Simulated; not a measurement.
Basis sets compared for cis-PdMe2(SMe2)2 (C6H18PdS2). The state is a singlet with charge 0. Geometry PBE-D4/def2-SVP. The program on 4 threads of Arm Neoverse V1 on a shared host; times are rough, and most runs start from earlier orbitals.

```
atom   x (Å)   y (Å)   z (Å)
 Pd1  -0.221  -0.616   0.224
  C2  -1.915  -1.725  -0.032
  H3  -2.764  -1.194   0.452
  H4  -1.864  -2.750   0.383
  H5  -2.112  -1.802  -1.126
  C6   0.500  -2.093   1.435
  H7   1.379  -2.562   0.939
  H8  -0.230  -2.890   1.677
  H9   0.831  -1.621   2.389
 S10   1.812   0.734   0.369
 C11   3.183  -0.177   1.144
 C12   1.468   1.953   1.682
 H13   2.858  -0.646   2.093
 H14   4.039   0.505   1.314
 H15   3.478  -0.972   0.434
 H16   1.190   1.438   2.623
 H17   2.346   2.611   1.839
 H18   0.610   2.555   1.327
 S19  -1.038   1.255  -1.122
 C20  -2.825   1.133  -1.438
 C21  -0.402   0.930  -2.799
 H22  -3.090   0.125  -1.812
 H23  -3.135   1.915  -2.159
 H24  -3.332   1.300  -0.469
 H25  -0.728  -0.070  -3.147
 H26  -0.739   1.719  -3.501
 H27   0.701   0.947  -2.720
```

In the def2 sets Pd takes a core potential; there is no spin–orbit coupling.

Binding counts from free atoms (Pd singlet, C triplet, H doublet, S triplet) in the same basis, without a counterpoise term.

```csv
level,functions,energy (Eh),HOMO (eV),LUMO (eV),binding per atom (eV),wall time
PBE-D4/def2-SVP,241,-1162.6751,-4.13,-0.46,3.77,5.5 s
PBE0-D4/def2-SVP,241,-1162.7505,-5.31,0.36,3.71,9.5 s
```

(1) Estimate the rows for PBE-D4/def2-TZVP (with forces), PBE0-D4/def2-TZVP.

## Answers

(1) 
```tsv
level	functions	energy (Eh)	HOMO (eV)	LUMO (eV)	binding per atom (eV)	wall time
PBE-D4/def2-TZVP (with forces)	408	-1163.2591	-4.31	-0.73	3.76	13 s
PBE0-D4/def2-TZVP	408	-1163.3217	-5.45	0.11	3.69	21 s
```
